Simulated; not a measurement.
Removal energies from the nobelium ion No+, [Rn] 5f14 7s1, by Delta-SCF beside the eigenvalue of the level emptied. Calculated with a radial shooting solver on a logarithmic mesh with Libxc functionals: scalar-relativistic Kohn-Sham, PBEsol, spin-polarised, spherical densities, finite nucleus; Fermi nuclear charge, rms radius of each element as measured or else 0.836 A^(1/3) + 0.57 fm. Open shells are filled with parallel spins first.

| removed from | final configuration | Delta-SCF (eV) | -eigenvalue (eV) |
|---|---|---|---|
| 7s | [Rn] 5f14 | 13.033 | 10.147 |
| 5f | [Rn] 5f13 7s1 | 19.892 | 12.815 |
| 6p | [Hg] 5f14 6p5 7s1 | 38.370 | 32.643 |
| 6s | [Xe] 4f14 5d10 5f14 6s1 6p6 7s1 | 77.303 | 70.764 |

Run times: 5 timed runs behind this took 0.53 to 0.59 s of wall time each (median 0.55 s), on one thread (processor not recorded).
